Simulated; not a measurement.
Compare A (`[NH2][Al]1[BH][CH2]1`) with its isomer B (`[CH3][Al]1[BH][NH]1`).

Calculated with an electronic-structure code (gas phase, PBE0-D4/def2-TZVP geometries, no zero-point term in ΔE). CCSD(T)/CBS is the MP2 limit (def2-TZVPP, def2-QZVPP) plus CCSD(T) − MP2 in def2-TZVPP, frozen cores. Functionals use def2-TZVPP. B3LYP here is the variant with VWN-RPA as its local correlation; programs differ in this. Each species was taken in one conformer, which may not be the lowest.

Which isomer does CCSD(T)/CBS put lower? Give the gap. (Best estimate.)

The program gave: B, by 90.2 kJ/mol.

Give E(B) − E(A) in kJ/mol with PBE-D4, ωB97M-V, BLYP-D4, CCSD/def2-TZVPP, PBE0-D4, B3LYP-D4, B3LYP. (Best estimate.)

The calculation gave: PBE-D4 -87.4, ωB97M-V -92.6, BLYP-D4 -91.0, CCSD/def2-TZVPP -96.2, PBE0-D4 -92.7, B3LYP-D4 -94.8, B3LYP -95.7. None reverses the order clearly.

Does the order hold for the free energy at 298.15 K (harmonic terms from PBE0-D4)? (Best estimate.)

The program gave: Yes: G(B) − G(A) = -88.4 kJ/mol, for one conformer each. Modes under 60 cm⁻¹, often nearly free rotors, make the harmonic entropy too high.

Largest T1 diagnostic: 0.013.

In def2-TZVPP, CCSD(T) changes the Hartree–Fock value by +21.3 kJ/mol (the triples alone add +3.8 kJ/mol) and MP2 changes it by +22.8 kJ/mol. At CCSD(T), def2-SVP lies −18.4 kJ/mol from the extrapolated value and def2-TZVPP −2.2 kJ/mol.

Wall-clock times of runs on species here (9 atoms): CCSD(T)/def2-SVP single point (2 runs), 2.1 s each; PBE0-D4/def2-TZVPP single point (2 runs), 2.6 to 3.5 s each; MP2/def2-QZVPP single point (2 runs), 17 to 18 s each; PBE0-D4/def2-TZVP vibrational analysis (2 runs), 91 to 98 s each. They ran on 2 threads of Arm Neoverse V2. The hosts were shared, and the program was a development build.
